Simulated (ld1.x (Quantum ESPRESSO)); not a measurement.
Pseudopotential generation for Pa: PAW, revPBE, scalar-relativistic.

ld1.x (Quantum ESPRESSO) 7.5 input, shortened:

```
&input
   title='Pa', zed=91., rel=1, dft='REVPBE', iswitch=3,
   config='[Rn] 5f3 6d0 7s2 7p0'
 /
 &inputp
   pseudotype=3, lpaw=.true., tm=.true., lloc=-1, rcloc=1.30,
   nlcc=.false.,
   which_augfun='BESSEL', rmatch_augfun=1.10
 /
8
6S  1  0   2.00   0.00  2.15  2.80  0.0
7S  2  0   2.00   0.00  2.15  2.80  0.0
6P  2  1   6.00   0.00  2.80  3.50  0.0
7P  3  1   0.00   0.00  2.80  3.50  0.0
6D  3  2   0.00   0.00  3.95  4.45  0.0
6D  3  2   0.00   2.60  3.95  4.45  0.0
5F  4  3   3.00   0.00  1.30  1.50  0.0
5F  4  3   0.00   2.45  1.30  1.50  0.0
 &test
   configts(1)='5f3 6s2 6p6 6d0 7s2 7p0'
 /
```

Question: Is the overlap operator S = 1 + Σ q|β⟩⟨β| positive definite (Bessel basis up to 400 Ry)?

Answer: No: its lowest eigenvalue is -0.927, in the p channel, so the generalised eigenproblem breaks down once the basis is large enough.

Test run stopped at test 1 of 7 (negative rho).

The ghost test of this file was not conclusive. Its overlap operator is not positive definite in a basis up to 400 Ry (lowest eigenvalue s -0.06, p -0.93), so the file is unfit for use: the generalised eigenproblem breaks down once the basis is large enough, and its test numbers describe a broken file.

Time and hardware: the calculation behind this needed 1.6 s of wall time on one thread (processor not recorded).
